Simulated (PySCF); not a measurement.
## ²⁹Si chemical shifts

Computational details: shielding tensors at PBE0/pcSseg-1 (GIAO), geometry from GFN2-xTB, in PySCF (one conformer, no solvent, non-relativistic Hamiltonian, one averaged value for each set of equivalent atoms).

Shieldings were converted by a linear fit to measured shifts: ²⁹Si (scatter 8.9 ppm rms, 25.8 ppm with the 6 outliers that the fit left out vs TMS, solution or neat liquid). A few per cent of atoms miss by over 2 rms, more outside the fitted compound classes.

(1) Give the ²⁹Si shifts of `C#C[SiH2]n1ncc(F)c1C`, `O[Si@@H]([SiH3])[SiH2][SiH2][SiH3]`, `FCC#Cc1cncn1[SiH3]`, `CN[Si@H]1C=C(F)C(C#N)=C1`, `[SiH3][SiH]([SiH3])CCl`.

(2) Match the shifts 4.3, -11.2, -20.8, -32.5, -47.6, -62.6 ppm to `CN(C)[Si@@H](O)c1ccoc1`, `C=C(C)[Si@@H](C#N)CC(Cl)Cl`, `C/N=C\C(=C=O)C[SiH2]OC`, `C[C@H](F)/C(C#N)=C(\[SiH3])C#N`, `N#C/C=C(\CC#N)C[SiH2]F`, `C/C(=C/F)[SiH]1SCSCS1`.

Results:

(1) 
| compound | environment | δ (ppm) |
| --- | --- | --- |
| C#C[SiH2]n1ncc(F)c1C | silicon bonded to C, N, 2 H | -50.7 |
| [OH:1][Si@@H:2]([SiH3:3])[SiH2:4][SiH2:5][SiH3:6] | Si2: silicon bonded to O, 2 Si, H | -9.9 |
| [OH:1][Si@@H:2]([SiH3:3])[SiH2:4][SiH2:5][SiH3:6] | Si6: silicon bonded to Si, 3 H | -101.9 |
| [OH:1][Si@@H:2]([SiH3:3])[SiH2:4][SiH2:5][SiH3:6] | Si3: silicon bonded to Si, 3 H | -103.1 |
| [OH:1][Si@@H:2]([SiH3:3])[SiH2:4][SiH2:5][SiH3:6] | Si4: silicon bonded to 2 Si, 2 H | -107.5 |
| [OH:1][Si@@H:2]([SiH3:3])[SiH2:4][SiH2:5][SiH3:6] | Si5: silicon bonded to 2 Si, 2 H | -113.4 |
| FCC#Cc1cncn1[SiH3] | silicon bonded to N, 3 H | -52.4 |
| CN[Si@H]1C=C(F)C(C#N)=C1 | silicon bonded to 2 C, N, H, in a 5-membered ring | -27.6 |
| [SiH3:1][SiH:2]([SiH3:3])[CH2:4][Cl:5] | Si2: silicon bonded to C, 2 Si, H | -64.9 |
| [SiH3:1][SiH:2]([SiH3:3])[CH2:4][Cl:5] | Si1/3: silicon bonded to Si, 3 H (×2) | -102.5 |

(2) 4.3: N#C/C=C(\CC#N)C[SiH2]F (silicon bonded to C, F, 2 H); -11.2: C/C(=C/F)[SiH]1SCSCS1 (silicon bonded to C, 2 S, H, in a 6-membered ring); -20.8: C/N=C\C(=C=O)C[SiH2]OC (silicon bonded to C, O, 2 H); -32.5: CN(C)[Si@@H](O)c1ccoc1 (silicon bonded to C, N, O, H); -47.6: C=C(C)[Si@@H](C#N)CC(Cl)Cl (silicon bonded to 3 C, H); -62.6: C[C@H](F)/C(C#N)=C(\[SiH3])C#N (silicon bonded to C, 3 H).

Timing: 11 timed runs behind this (PBE0/pcSseg-1 NMR shielding; inputs of 14 to 21 atoms) took 23 s to 2 min of wall time each (median 81 s), on one thread of Arm Neoverse N1 (where recorded). Some hosts were shared with other jobs, which can slow a run.
